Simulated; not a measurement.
`[AlH2][O]CS[SiH3]` + `[AlH2][SiH2]Cl` → `[AlH2][SiH]([SiH3])Cl` + `[AlH2][O]CS`  (formal exchange of groups at the Si–S bond)

Calculated with an electronic-structure code (gas phase, PBE0-D4/def2-TZVP geometries, no zero-point term in ΔE). CCSD(T)/CBS adds triple-zeta CCSD(T) − MP2 to the extrapolated MP2 energy (def2 sets, frozen cores). DFT in def2-TZVPP. One conformer a species, not always the lowest. Close contacts that the SMILES don't draw, and that count in the energies: S···Al 2.50 Å in `[AlH2][O]CS[SiH3]`; S···Al 2.54 Å in `[AlH2][O]CS`.

`[AlH2][O]CS[SiH3]`:

Cartesian coordinates in Å:
```
Al 1.030 0.950 1.200
O -0.437 1.690 0.534
C -0.567 1.272 -0.746
S 0.746 -0.081 -1.057
Si -0.345 -1.802 -0.334
H 2.339 1.843 1.216
H 0.810 -0.235 2.238
H -1.543 0.830 -0.975
H -0.318 2.030 -1.498
H -1.330 -1.339 0.670
H -1.037 -2.428 -1.488
H 0.652 -2.731 0.241
```

`[AlH2][SiH2]Cl`:

```xyz
7

Al   -1.029   -0.995   -0.138
Si    0.794    0.590    0.306
Cl    0.637    1.881   -1.328
H    -2.490   -0.680    0.393
H    -0.757   -2.269   -1.044
H     2.177    0.042    0.284
H     0.667    1.431    1.527
```

`[AlH2][SiH]([SiH3])Cl`:

```xyz
10

Al   -1.962   -0.226    1.136
Si    0.435   -0.449    0.650
Si    1.050    0.438   -1.430
Cl    1.571    0.526    2.099
H    -2.468    0.741    2.285
H    -2.995   -1.043    0.249
H     0.863   -1.879    0.666
H     2.517    0.333   -1.644
H     0.649    1.868   -1.504
H     0.339   -0.308   -2.506
```

`[AlH2][O]CS`:

Z-matrix (Å, degrees):
```
Al
C 1 2.530
S 1 2.537 2 43.7
O 1 1.771 2 30.8 3 -163.3
H 1 1.586 2 111.3 3 90.4
H 1 1.584 2 125.3 3 -80.3
H 2 1.094 1 137.4 3 91.6
H 2 1.098 1 113.1 3 -95.2
H 3 1.345 1 92.0 2 -95.5
```

```csv
species,r2SCAN energy (Eh)
`[AlH2][O]CS[SiH3]`,-1047.63989
`[AlH2][SiH2]Cl`,-994.48894
`[AlH2][SiH]([SiH3])Cl`,-1285.16938
`[AlH2][O]CS`,-756.94306
```

**Question.** Work out ΔE.

**Answer.** ΔE = (-1285.16938) + (-756.94306) − (-1047.63989) − (-994.48894) = 0.01639 Eh = +0.45 eV. CCSD(T)/CBS gives +0.50 eV.

Largest T1 diagnostic among the species: 0.013.

From PBE to PBE0 (25 % exact exchange), in def2-TZVPP and without D4, ΔE moves by +0.04 eV. The D4 term adds +0.05 eV with B3LYP and +0.02 eV with PBE0; it sums over pairs of atoms, weighted by their polarisabilities, and B3LYP, whose exchange is more repulsive, gets the larger term.

B3LYP here is the variant with VWN-RPA as its local correlation; programs differ in this.

Wall times of runs on species here (7 to 12 atoms): PBE0-D4/def2-TZVPP single point (4 runs), 2.6 to 6.5 s each on 2 to 4 threads; PBE0-D4/def2-TZVP relaxation (4 runs), 38 s to 3.1 min each on 2 to 4 threads; CCSD(T)/def2-TZVPP single point (4 runs), 25 s to 8.1 min each on 2 to 4 threads; PBE0-D4/def2-TZVP vibrational analysis (3 runs), 69 s to 4.3 min each on 2 threads. They ran on AMD EPYC 7R43 or Arm Neoverse V1. The hosts were shared, so the times are rough. The program was a development build.
